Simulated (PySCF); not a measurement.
C₃H₄ClN₃.
Geometry (GFN2-xTB, Å), atoms numbered from 1 in this order:
```
atom  x, y, z in Å
C1    -1.652    0.007   -0.071
N2    -0.245   -0.255   -0.037
N3     0.256   -1.479   -0.129
N4     1.532   -1.418   -0.070
C5     1.917   -0.139    0.065
C6     0.773    0.633    0.089
Cl7    0.504    2.307    0.233
H8    -2.158   -0.949   -0.185
H9    -1.896    0.659   -0.911
H10   -1.970    0.488    0.856
H11    2.944    0.148    0.134
```

Probes without a nucleus sit at each ring's centroid and 1 Å off its mean plane on both sides; NICS is minus the shielding there, NICSzz its component along the normal. Level: GIAO PBE0/pcSseg-1 (PySCF, non-relativistic, gas phase) on the GFN2-xTB geometry, one conformer.

Ring bond lengths (Å), with Mayer bond orders in brackets: N2–N3 1.326 (1.18), N3–N4 1.278 (1.47), N4–C5 1.343 (1.36), C5–C6 1.380 (1.37), C6–N2 1.357 (1.08).

**Question.** What do the NICS probes read (ppm)?

**Answer.** 
```csv
ring,type,NICS(0),"NICS(1), two faces","NICS(1)zz, two faces",rms pucker (Å),"centre to ring atoms, mean (Å)"
N2–N3–N4–C5–C6,5-membered ring with 3 N; formal bonds all aromatic,-12.3,-12.5 / -12.5,-30.8 / -30.8,0.00,1.14
```

**Question.** What can be read from them?

**Answer.** 
- N2–N3–N4–C5–C6: mean NICS(1)zz -30.8 ppm, shielded. The ring is flat and has no four-coordinate atom; by the NICS criterion it is aromatic.

**Question.** How equal are the bonds by HOMA? HOMA = 1 − mean of α(R − Ropt)² over the ring bonds, with Krygowski's 1993 parameters (CC: Ropt 1.388 Å, α 257.7 Å⁻²; CN: Ropt 1.334 Å, α 93.52 Å⁻²; NN: Ropt 1.309 Å, α 130.33 Å⁻²).

**Answer.** 
- N2–N3–N4–C5–C6: HOMA 0.95; the largest term is that of N3–N4, α(R − Ropt)² = 0.12. The geometric and the magnetic index point the same way.

The PBE0/pcSseg-1 NMR shielding run behind this (11 atoms in its input) needed 39 s (wall time) on one thread (processor not recorded).
